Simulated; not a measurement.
Level of theory: PBE-D3(BJ)/def2-SVP. All species are isolated molecules in the gas phase. One relaxed conformer stands for a flexible species; it need not be the lowest.

Reference species: cubic cage (HSiO1.5)7(n-butylSiO1.5) (neutral, multiplicity 1).

- HOMO–LUMO gap: 6.80 eV
- HOMO: -7.09 eV
- LUMO: -0.29 eV

After one change: the HOMO–LUMO gap drops by 1.28 eV; the HOMO rises by 0.83 eV; the LUMO falls by 0.44 eV.

Q: Which change was made? The new species is one of these.
A) cubic cage (HSiO1.5)7(isopropylSiO1.5)
B) cubic cage (HSiO1.5)7(but-3-enylSiO1.5)
C) cubic cage (HSiO1.5)7(vinylSiO1.5)
D) cubic cage (HSiO1.5)7(benzylSiO1.5)

A: B, cubic cage (HSiO1.5)7(but-3-enylSiO1.5)
